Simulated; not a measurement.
Ionisation of the radon ion Rn+, [Hg] 6p5, to [Hg] 6p4 as the strength of local exchange is varied. Method: scalar-relativistic Kohn-Sham, Slater X-alpha exchange (alpha = 2/3 is LDA exchange), no correlation, spin-unpolarised, spherical densities, finite nucleus; Fermi nuclear charge, rms radius 5.6915 fm; computed with a radial shooting solver on a logarithmic mesh with Libxc functionals.

[
 {"alpha": "0.651", "E(Rn+) (hartree)": "-23516.3137", "exchange (hartree)": "-388.3947", "IE (eV)": "19.115", "-e of the level emptied (eV)": "14.703 (6p)", "<r> of it (bohr)": "2.373"},
 {"alpha": "0.667", "E(Rn+) (hartree)": "-23525.9264", "exchange (hartree)": "-398.1040", "IE (eV)": "19.310", "-e of the level emptied (eV)": "14.886 (6p)", "<r> of it (bohr)": "2.365"},
 {"alpha": "0.773", "E(Rn+) (hartree)": "-23589.7100", "exchange (hartree)": "-462.6259", "IE (eV)": "20.631", "-e of the level emptied (eV)": "16.128 (6p)", "<r> of it (bohr)": "2.318"},
 {"alpha": "0.789", "E(Rn+) (hartree)": "-23599.3528", "exchange (hartree)": "-472.3949", "IE (eV)": "20.834", "-e of the level emptied (eV)": "16.320 (6p)", "<r> of it (bohr)": "2.311"},
 {"alpha": "0.814", "E(Rn+) (hartree)": "-23614.4276", "exchange (hartree)": "-487.6746", "IE (eV)": "21.152", "-e of the level emptied (eV)": "16.621 (6p)", "<r> of it (bohr)": "2.300"}
]

NIST Atomic Spectra Database: 19.0 +/- 0.06 eV (theoretical). The central value is not met in this range of alpha. Spin polarisation and multiplet splitting are left out, so open shells lie too high by an amount that depends on their filling. Spin-orbit splitting is averaged out at the scalar-relativistic level.

Beside tabulated values, note that spin-unpolarised runs miss the spin-polarisation part of the exchange energy of open shells, and scalar-relativistic runs lack spin-orbit coupling.

Timing: 10 timed runs behind this took 0.13 to 0.15 s of wall time each (median 0.14 s), on one thread (processor not recorded).
